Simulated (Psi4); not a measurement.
Psi4 was given this input:
```
memory 2 GB

molecule {
0 1
  O     0.49639997    0.07749188    1.46274063
  P     0.07763513   -0.00187854   -0.06678288
  O     1.18776102   -0.02874031   -1.02172942
  O    -0.88586825   -1.26330432   -0.10643158
  O    -0.92691551    1.21766505   -0.22393643
  H     1.27103163    0.62878945    1.55130795
  H    -0.37287092   -2.04878771   -0.28441190
  H    -1.03370548    1.42327804   -1.15029845
}

set basis sto-3g

energy('r2scan')
print_variables()
```

**Question.** Estimate the nuclear repulsion energy that Psi4 with R2SCAN/STO-3G returns for this input.

**Answer.** 281.6536 Eh

**Question.** What dipole moment does R2SCAN/STO-3G give?

**Answer.** 0.36 D

**Question.** Predict the total energy from R2SCAN/STO-3G.

**Answer.** -635.7285 Eh
